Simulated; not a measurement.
One start relaxed at several levels (unnamed code in def2-TZVP with def2 ECPs; the program runs unrestricted): RuF6, multiplicity 3.

```xyz
7

Ru     0.0178     0.0170     0.0011
F      1.1152    -0.4422    -1.4123
F     -1.1265     0.4233     1.4167
F     -1.1295     0.8022    -1.1910
F     -0.9033    -1.5931    -0.2200
F      0.8744     1.5934     0.2139
F      1.1519    -0.8006     1.1917
```
Charge 0, spin multiplicity 3.

Saddle points are followed down their imaginary modes. Bonds are judged by distance (1.2 times the sum of covalent radii, 1.32 for bridging hydrogen, 1.5 where pieces are held stiffly; atoms across a flat four-ring of two O, N, S or halogen bridges, and doubly bridged s-block atoms, are not joined).

The multiplicity alone is fixed; the levels may sit in different spatial states.

| level | first stationary point | lowering from it (kcal/mol) | final structure | point group | F–Ru bonds (Å) | lowest mode (cm⁻¹) | rough cost (core-s, shared machine) |
|---|---|---|---|---|---|---|---|
| PBE | minimum | 0.0 | same bonds, octahedral | D3d | 1.843 | 159 | 600 |
| r2SCAN | minimum | 0.0 | same bonds, octahedral | D3d | 1.823 | 157 | 1000 |
| B3LYP (VWN5) | minimum | 0.0 | same bonds, octahedral | D3d | 1.825 | 150 | 1000 |
| PBE0 | first-order saddle, 53i cm⁻¹ | 0.0 | same bonds, octahedral | D3d | (withheld) | (withheld) | 2000 |

**Question.** Estimate the withheld PBE0 entries.

**Answer.** 
- PBE0, F–Ru bonds (Å): 1.807
- PBE0, lowest mode (cm⁻¹): 136

No other multiplicity that converged ends lower. At the end point <S²> = 2.01. Spin–orbit coupling is left out, which matters for heavy atoms.
